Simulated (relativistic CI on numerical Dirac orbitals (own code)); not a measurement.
## Forbidden lines of Rf103+

Calculated at this level of theory: Dirac equation for one electron, model QED (radiative potential, 1s self-energy scaled to tabulated hydrogen-like ionisation energies) (own radial code, finite nucleus).

CI space: 1s, 2s, 2p, 3s, 3p, 3d, 4s, 4p, 4d, 4f, 5s, 5p, 5d, 5f, 5g, 6s, 6p, 6d. Levels of other configurations are missing.

```
λ vac (Å)           Lower            Upper  Type   A (s⁻¹)        gf  Branching (%)
   0.0717   1s 2S_1/2 [1]   6d 2D_5/2 [30]    E2  8.25e+13  3.81e-04            7.6
   0.0717   1s 2S_1/2 [1]   6d 2D_3/2 [28]    E2  1.11e+14  3.43e-04            8.1
   0.0718   1s 2S_1/2 [1]   6s 2S_1/2 [27]    M1  4.36e+13  6.75e-05            8.2
   0.0725   1s 2S_1/2 [1]   5d 2D_5/2 [22]    E2  1.35e+14  6.38e-04            7.3
   0.0725   1s 2S_1/2 [1]   5d 2D_3/2 [19]    E2  1.84e+14  5.81e-04            7.9
   0.0727   1s 2S_1/2 [1]   5s 2S_1/2 [18]    M1  7.52e+13  1.19e-04            8.8
   0.0739   1s 2S_1/2 [1]   4d 2D_5/2 [15]    E2  2.36e+14  1.16e-03            6.7
   0.0740   1s 2S_1/2 [1]   4d 2D_3/2 [12]    E2  3.27e+14  1.07e-03            7.4
   0.0745   1s 2S_1/2 [1]   4s 2S_1/2 [11]    M1  1.45e+14  2.41e-04           10.1
   0.0772   1s 2S_1/2 [1]    3d 2D_5/2 [9]    E2  4.10e+14  2.20e-03            5.2
   0.0775   1s 2S_1/2 [1]    3d 2D_3/2 [7]    E2  5.85e+14  2.11e-03            5.9
   0.0787   1s 2S_1/2 [1]    3s 2S_1/2 [6]    M1  3.23e+14  6.00e-04           13.7
   0.0949   1s 2S_1/2 [1]    2s 2S_1/2 [3]    M1  7.96e+14  2.15e-03            n/a
   0.3052  2p 2P°_1/2 [2]  5f 2F°_5/2 [21]    E2  3.87e+13  3.24e-03            4.1
   0.3329  2p 2P°_1/2 [2]  4f 2F°_5/2 [14]    E2  5.39e+13  5.38e-03            3.0
   0.3845  2p 2P°_3/2 [4]  5f 2F°_7/2 [24]    E2  4.61e+13  8.17e-03            5.2
   0.4288  2p 2P°_3/2 [4]  4f 2F°_7/2 [16]    E2  6.81e+13  1.50e-02            4.1
   1.1024   3d 2D_3/2 [7]   5g 2G_7/2 [23]    E2  1.30e+13  1.90e-02            2.5
   1.1588   3d 2D_5/2 [9]   5g 2G_9/2 [25]    E2  1.39e+13  2.79e-02            2.7
```

Terms are leading LS components. Brackets give the number of a level in order of energy, since labels repeat. The list gives strong lines, with weight on those to low levels. Levels whose partners in the same complex of configurations lie outside the list can be far off, and so can their lines. Rates are taken at the computed energies, electric ones in the length gauge.

Cost: a run of the calculation behind this needed 1.5 s of wall time on one thread (processor not recorded).
